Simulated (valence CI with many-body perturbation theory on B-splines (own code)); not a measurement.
**Bk²⁵⁺: magnetic and hyperfine properties of the levels**

Computed by configuration interaction combined with many-body perturbation theory (CI+MBPT): four valence electrons over a frozen Dirac-Fock core [Xe] 4f14, radial functions for each j: 9 s, 9 p, 10 d, 8 f, 5 g, 3 h, 1 i, with the one-electron correlation potential Σ1, the two-electron term Σ2, the three-electron term Σ3, Breit, model QED; selected CI, second order for the rest (own B-spline code, finite nucleus).

No measured spectrum was set against this ion. As an estimate, terms of the open shell hold to 2 to 4 % of their energy, and close levels can change places. Only levels of the ground parity were solved; by the run's estimate the other parity begins above the list, which can be wrong where configurations are misplaced.

A/g_I is the dipole constant over the nuclear g factor μ/I (μ in nuclear magnetons, uniformly magnetised nucleus), B/Q the quadrupole constant per barn. Both hold the static response of the core; the bare values leave it out. Large factors of s and p1/2 electrons are usually good to 5 to 10 %; those of open d and f shells near neutrality can be off by tens of per cent, and small factors of p3/2, d and f electrons come from cancelling terms and can be off by a factor of two or in sign, in half-filled shells by more. B is blank for J = 1/2, where it vanishes, and for nearly pure S terms. Energies count from the lowest level. Levels with J = 0 are left out.

Levels are named by their leading jj configuration (3d3/2^4 stands for four electrons in 3d with j = 3/2), which in mixed levels can hold well under half, so a name can repeat and another be missing. Letters in brackets count levels of one name in rising energy.

```csv
Level,E (cm⁻¹),g,A/g_I (MHz),A/g_I bare,B/Q (MHz/b),B/Q bare
(5d3/2^3 5d5/2) J=1,104010,1.499,-4210,-1560,3180,2810
(5d3/2^3 5d5/2) J=4,129620,1.070,9050,9800,-332,-767
(5d3/2^3 5d5/2) J=2,132380,1.219,4840,6330,10700,9680
(5d3/2^3 5d5/2) J=3,139040,1.129,7630,8730,8180,7260
(5d3/2^2 5d5/2^2) J=2 [a],227490,1.276,984,2320,6590,6050
(5d3/2^2 5d5/2^2) J=4 [a],233110,1.152,6630,7750,-5270,-5080
(5d3/2^2 5d5/2^2) J=3 [a],235100,1.179,5080,6190,1590,1410
(5d3/2^2 5d5/2^2) J=5,244940,1.086,8120,8860,8890,7930
(5d3/2^2 5d5/2^2) J=1,251710,1.084,9540,10500,1520,1300
(5d3/2^2 5d5/2^2) J=6,252430,1.076,8720,9460,11200,9920
(5d3/2^2 5d5/2^2) J=3 [b],259120,1.075,9340,10200,2350,2120
(5d3/2^2 5d5/2^2) J=4 [b],261360,1.035,9680,10200,-2420,-2040
(5d3/2^2 5d5/2^2) J=2 [b],263120,1.082,8480,9230,4890,4420
(5d3/2^2 5d5/2^2) J=2 [c],287500,0.985,12000,12400,-2030,-1950
(5d3/2^2 5d5/2^2) J=4 [c],295930,1.192,5450,6770,17700,16100
(5d3/2^2 5d5/2^2) J=2 [d],318560,1.125,7900,8990,-5820,-5150
(5d3/2 5d5/2^3) J=4 [a],356550,1.167,5290,6320,-10700,-9840
(5d3/2 5d5/2^3) J=3 [a],358170,1.202,3600,4670,1910,1930
(5d3/2 5d5/2^3) J=1 [a],367680,0.995,8810,8710,3860,3350
(5d3/2 5d5/2^3) J=5,371320,1.143,6610,7630,-6910,-6360
(5d3/2 5d5/2^3) J=6,373890,1.086,8040,8740,14100,13000
(5d3/2 5d5/2^3) J=2 [a],385500,1.065,9260,9980,8120,7130
(5d3/2 5d5/2^3) J=3 [b],389860,1.091,8000,8750,3130,3150
(5d3/2 5d5/2^3) J=1 [b],415610,1.416,-940,1500,-6940,-6180
(5d3/2 5d5/2^3) J=3 [c],416560,1.062,8960,9590,13900,12400
(5d3/2 5d5/2^3) J=4 [b],419800,1.052,9150,9710,13800,12700
(5d3/2 5d5/2^3) J=2 [b],425430,1.123,7370,8320,-18300,-16600
(5d5/2^4) J=4,498440,1.167,5220,6240,-11800,-10600
(5d5/2^4) J=2,516550,1.109,6000,6550,8240,7350
```

Run time: the run behind this needed 4.9 min of wall time on one thread of AMD EPYC 7R43 (Zen 3). The host was shared with other jobs.
